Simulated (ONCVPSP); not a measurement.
Logarithmic derivatives: Po, ONCV

ONCVPSP 4.0.1 input, shortened (lines: element, Z, core and valence counts, functional; n l f; lmax; l rc ep ncon nbas qcut; lloc lpopt rc5 dvloc0; l nproj debl; icmod fcfact rcfact), LDA (Perdew-Zunger), scalar-relativistic:

```
  Po 84.00   10    5        3      upf
    1    0    2.00
    2    0    2.00
    2    1    6.00
    3    0    2.00
    3    1    6.00
    3    2   10.00
    4    0    2.00
    4    1    6.00
    4    2   10.00
    4    3   14.00
    5    0    2.00
    5    1    6.00
    5    2   10.00
    6    0    2.00
    6    1    4.00
    2
    0    1.50    0.00    4    8    9.80
    1    1.20    0.00    5   10   12.70
    2    1.66    0.00    4    8    7.50
    4    5    1.10    0.00
    0    3    0.50
    1    2    0.50
    2    2    1.30
    0    0.00    0.00
```

In the s channel the program set the typed energies aside and used -6.325, -0.632, 0.250 Ha.

The phase is arctan(r·R′/R) of the radial function R(r), unwrapped; energies in Ha, scanned from -8 to 5 Ha. A pole is an energy at which the radial function vanishes at the test radius. The pseudo phase is shifted by a multiple of π to meet the all-electron one at the reference energy, and phase errors are pseudo minus all-electron; the curves can meet again beyond the range given. Levels narrower than the energy grid can be missing from the lists of poles.

Q: For each channel, where are the poles, and over which energies does the pseudopotential scatter like the atom?

A:

| channel | radius (bohr) | reference energy (Ha) | poles, all-electron | poles, pseudo | unbroken range about the reference energy with phases within 0.05 rad | phase error 1 Ha above the reference energy (rad) |
| --- | --- | --- | --- | --- | --- | --- |
| s | 1.53 | -0.63 | -6.12 | -6.12 | the whole range | +0.000 |
| p | 1.22 | -0.21 | -1.76 | -1.76 | the whole range | -0.000 |
| d | 1.69 | -1.22 | -0.54 | -0.54 | the whole range | +0.000 |

Phases in the s channel:

| E (Ha) | all-electron | pseudo |
| --- | --- | --- |
| -7.96 | 1.272 | 1.272 |
| -7.60 | 1.233 | 1.233 |
| -7.24 | 1.158 | 1.158 |
| -6.88 | 0.924 | 0.925 |
| -6.52 | -0.815 | -0.815 |
| -6.16 | -1.548 | -1.548 |
| -5.80 | -1.680 | -1.680 |
| -5.44 | -1.740 | -1.740 |
| -5.08 | -1.780 | -1.780 |
| -4.72 | -1.813 | -1.813 |
| -4.36 | -1.844 | -1.844 |
| -4.00 | -1.876 | -1.876 |
| -3.64 | -1.911 | -1.911 |
| -3.28 | -1.952 | -1.952 |
| -2.92 | -2.001 | -2.001 |
| -2.56 | -2.063 | -2.063 |
| -2.20 | -2.145 | -2.145 |
| -1.84 | -2.257 | -2.257 |
| -1.48 | -2.419 | -2.419 |
| -1.12 | -2.656 | -2.656 |
| -0.76 | -2.991 | -2.991 |
| -0.40 | -3.386 | -3.386 |
| -0.04 | -3.740 | -3.740 |
| 0.32 | -3.998 | -3.998 |
| 0.68 | -4.173 | -4.173 |
| 1.04 | -4.294 | -4.294 |
| 1.40 | -4.381 | -4.381 |
| 1.76 | -4.445 | -4.445 |
| 2.12 | -4.495 | -4.495 |
| 2.48 | -4.535 | -4.535 |
| 2.84 | -4.568 | -4.568 |
| 3.20 | -4.595 | -4.595 |
| 3.56 | -4.619 | -4.619 |
| 3.92 | -4.640 | -4.640 |
| 4.28 | -4.659 | -4.659 |
| 4.64 | -4.676 | -4.676 |
| 5.00 | -4.691 | -4.691 |

Run time: the ONCVPSP run behind this took 5.6 s (wall time) on one thread (processor not recorded).
